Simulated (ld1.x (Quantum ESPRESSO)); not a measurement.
Cutoff test, Ra (Z = 88), ultrasoft

```json
{"Element": "radium", "Generator": "ld1.x (Quantum ESPRESSO) 7.5", "Type": "ultrasoft", "Functional": "PBE", "Relativity": "scalar-relativistic", "Frozen core": "[Xe] 4f14 5d10", "Valence charge": "10", "Reference configuration": "6s2 6p6 6d0 7s2 7p0", "Partial waves": "6s (bound): rcut 3.05, rcutus 3.20 bohr; 7s (bound): rcut 3.05, rcutus 3.20 bohr; 6p (bound): rcut 3.05, rcutus 3.95 bohr; 7p (bound, empty): rcut 3.05, rcutus 3.95 bohr; 6d (bound, empty): rcut 4.30, rcutus 4.65 bohr; 6d channel at 0.85 Ry: rcut 4.30, rcutus 4.65 bohr", "Local potential": "all-electron potential smoothed inside 2.90 bohr (lloc = -2)", "Core correction": "Bessel-smoothed model core, default radius (core density twice the valence density)", "Augmentation charge": "PSQ, inside the norm-conserving radii"}
```

The pseudo-atom Hamiltonian at the reference potential is diagonalised in spherical Bessel functions j_l(qr) that vanish at 20 bohr, with q² up to the cutoff. All-electron valence levels (Ry): 6s -2.5699, 7s -0.2412, 6p -1.2185, 7p -0.0741, 6d -0.0964.

**Question.** How do the lowest levels (Ry) of each channel move with the cutoff, and are there ghosts?

**Answer.**

```tsv
cutoff (Ry)	s #1	s #2	s #3	p #1	p #2	p #3	d #1	d #2	f #1	Σ f·Δε (mRy)
8	-2.5697	-0.2391	0.0022	-1.2184	-0.0726	0.0534	-0.0964	0.0482	0.0833	5.1
10	-2.5699	-0.2409	0.0019	-1.2185	-0.0736	0.0527	-0.0964	0.0482	0.0833	0.7
12	-2.5699	-0.2410	0.0019	-1.2185	-0.0738	0.0526	-0.0964	0.0482	0.0833	0.6
15	-2.5699	-0.2411	0.0019	-1.2185	-0.0739	0.0525	-0.0964	0.0482	0.0833	0.2
400	-2.5699	-0.2412	0.0018	-1.2185	-0.0740	0.0525	-0.0964	0.0482	0.0833	0.0
```

Result: no extra level below or beside the all-electron valence levels (s, p, d, f tested); 10 mRy is reached at 8 Ry and 1 mRy at 10 Ry.

Test run stopped at test 1 of 7 (negative rho).

The calculation behind this took 1.1 s on one thread (processor not recorded).
